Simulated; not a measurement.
Values are calculated unless marked as measured or tabulated.
Tc, 43 electrons, occupied as [Kr] 4d5 5s1.75 5p0.25 (fractional occupations, a model configuration). Level of theory: scalar-relativistic Kohn-Sham, PBEsol, spin-polarised, spherical densities, finite nucleus; open shells are filled with parallel spins first (spin-orbit coupling, left out, can overturn this in heavy ions); Fermi nuclear charge, rms radius 4.4112 fm (a radial shooting solver on a logarithmic mesh with Libxc functionals).

Normalised radial functions P(r) = r R(r), r in bohr:

r           4d up    5s up
0.002163   0.0000   0.0228
0.003413   0.0000   0.0332
0.005428   0.0001   0.0469
0.008564   0.0003   0.0620
0.01362    0.0012   0.0738
0.02149    0.0043   0.0706
0.0339     0.0140   0.0359
0.05392    0.0427  -0.0401
0.08508    0.1115  -0.1164
0.1353     0.2401  -0.0872
0.2135     0.3716   0.0925
0.3395     0.3219   0.1812
0.5357    -0.0690  -0.0835
0.852     -0.6110  -0.3017
1.344     -0.8096   0.0624
2.138     -0.5685   0.5650
3.373     -0.2392   0.5659
5.364     -0.0520   0.2362
8.464     -0.0046   0.0390
13.46     -0.0001   0.0017

4d up: eigenvalue -8.161 eV, 1 radial node at r = 0.504 bohr, <r> = 1.69 bohr, 90 % of the charge inside 2.72 bohr. 5s up: eigenvalue -5.907 eV, 4 radial nodes at r = 0.0433, 0.174, 0.482, 1.28 bohr, <r> = 3.17 bohr, 90 % of the charge inside 4.73 bohr.

Run time: the calculation behind this took 0.22 s of wall time on one thread (processor not recorded).
